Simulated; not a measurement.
All-electron atom: Fl I in [Rn] 5f14 6d10 7s1.5 7p2.5 (fractional occupations, a model configuration). Calculated with a radial shooting solver on a logarithmic mesh with Libxc functionals: Dirac Kohn-Sham, Wu-Cohen GGA, spin-unpolarised, spherical densities, finite nucleus; open shells fill j = l - 1/2 first; Fermi nuclear charge, rms radius 6.1 fm (estimated from 0.836 A^(1/3) + 0.57 fm).

Spin-orbit splittings of the eigenvalues, e(l+1/2) - e(l-1/2), with zeta = 2 splitting/(2l+1) and mean radii in bohr:

| shell | occ. | splitting (eV) | zeta (eV) | <r> j=l-1/2 | <r> j=l+1/2 |
|---|---|---|---|---|---|
| 2p | 6 | 12010 | 8009 | 0.02992 | 0.04369 |
| 3p | 6 | 2913 | 1942 | 0.09524 | 0.1198 |
| 3d | 10 | 485.9 | 194.4 | 0.1020 | 0.1085 |
| 4p | 6 | 834.7 | 556.5 | 0.2170 | 0.2616 |
| 4d | 10 | 132.0 | 52.82 | 0.2527 | 0.2644 |
| 4f | 14 | 39.07 | 11.16 | 0.2434 | 0.2488 |
| 5p | 6 | 242.1 | 161.4 | 0.4436 | 0.5302 |
| 5d | 10 | 33.83 | 13.53 | 0.5583 | 0.5837 |
| 5f | 14 | 7.374 | 2.107 | 0.6667 | 0.6825 |
| 6p | 6 | 52.61 | 35.08 | 0.9397 | 1.167 |
| 6d | 10 | 4.306 | 1.722 | 1.491 | 1.607 |
| 7p | 2.5 | 3.962 | 2.641 | 2.728 | 4.124 |

The run behind this took 0.21 s on one thread (processor not recorded).
